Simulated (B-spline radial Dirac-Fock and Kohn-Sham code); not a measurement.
Model: configuration-average Dirac-Fock orbitals. Program: a radial finite-basis atomic code.

Question: This computed X-ray form factor belongs to an atom or ion in its tabulated ground configuration. Which?

```
sin θ/λ (Å⁻¹)      f₀
          0.2  35.724
         0.25  35.571
          0.3  35.385
         0.35  35.168
          0.4  34.920
          0.8  32.015
          1.4  26.047
          1.6  24.054
          1.8  22.185
```

Answer: No⁶⁶⁺, with 36 electrons in [Ar] 3d10 4s2 4p6. f₀ tends to the number of electrons as s goes to zero, which the first rows give only roughly, and the rate of fall reflects the nuclear charge, 102.

Question: This computed X-ray form factor belongs to an atom or ion in its tabulated ground configuration. Which?

| sin θ/λ (Å⁻¹) | f₀ |
| --- | --- |
| 0.1 | 42.707 |
| 0.15 | 42.345 |
| 0.45 | 37.669 |
| 0.5 | 36.586 |
| 0.6 | 34.289 |
| 1.1 | 23.352 |
| 3 | 8.782 |
| 5 | 4.638 |
| 6 | 3.898 |

Answer: W³¹⁺, with 43 electrons in [Kr] 4d7. f₀ tends to the number of electrons as s goes to zero, which the first rows give only roughly, and the rate of fall reflects the nuclear charge, 74.
